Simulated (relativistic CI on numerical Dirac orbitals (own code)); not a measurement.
## Rg70+: sensitivity of the levels to the model

Base calculation: Dirac-Coulomb-Breit CI, orbitals from a KLI potential per configuration, model QED, unscaled Slater integrals.

CI space (outside the closed core [Ar] 3d10): 4s²4p⁶4d⁵, 4s²4p⁶4d⁴4f, 4s²4p⁵4d⁶, 4s4p⁶4d⁵4f, 4p⁶4d⁷, 4p⁵4d⁸, 4s²4p⁶4d³5s², 4s²4p⁶4d²4f5s², 4s4p⁶4d³4f5s². Double excitations out of closed p, d and f shells are left out; levels of such configurations are missing from the list, as are those of other unlisted configurations, and high levels can miss mixing partners.

Variants: (1) one mean potential for all configurations. Shifts of the energy above 4s²4p⁶4d⁵ ²D5/2, in cm⁻¹, for the lowest level and the first level of each name with at least 55 % of one term (blank where a level changes its place among those of its configuration and J or its character, or is not in the variant):

| Level | Base | Δ(1) |
| --- | --- | --- |
| 4s²4p⁶4d⁵ ²D5/2 | 0 | 0 |
| 4s²4p⁶4d⁵ ²D3/2 | 1398786 | -4 |
| 4s²4p⁶4d⁵ ⁴G9/2 | 2379918 | +66 |
| 4s²4p⁶4d⁵ ²I13/2 | 2401740 | +65 |
| 4s²4p⁶4d⁵ ⁴D1/2 | 2408773 | +57 |
| 4s²4p⁶4d⁵ ²G7/2 | 2470427 | +50 |
| 4s²4p⁶4d⁵ ⁴F5/2 | 2479757 | +45 |
| 4s²4p⁶4d⁵ ²P3/2 | 2657804 | +16 |

At this charge energies of transitions that change n are usually good to better than 1 %, and those within a shell (Δn = 0) to a few per cent.

Ionisation energy from the two ground configurations alone: base 5190.49 eV.

LS names give the leading component of a level, which can be under half, so a name can repeat, a term be missing and a line seem to break the LS rules.

Of two timed runs behind this, the shorter took 1.5 s of wall time and the longer 1.8 s, on one thread of Arm Neoverse N1. The hosts were shared, so the times are rough.
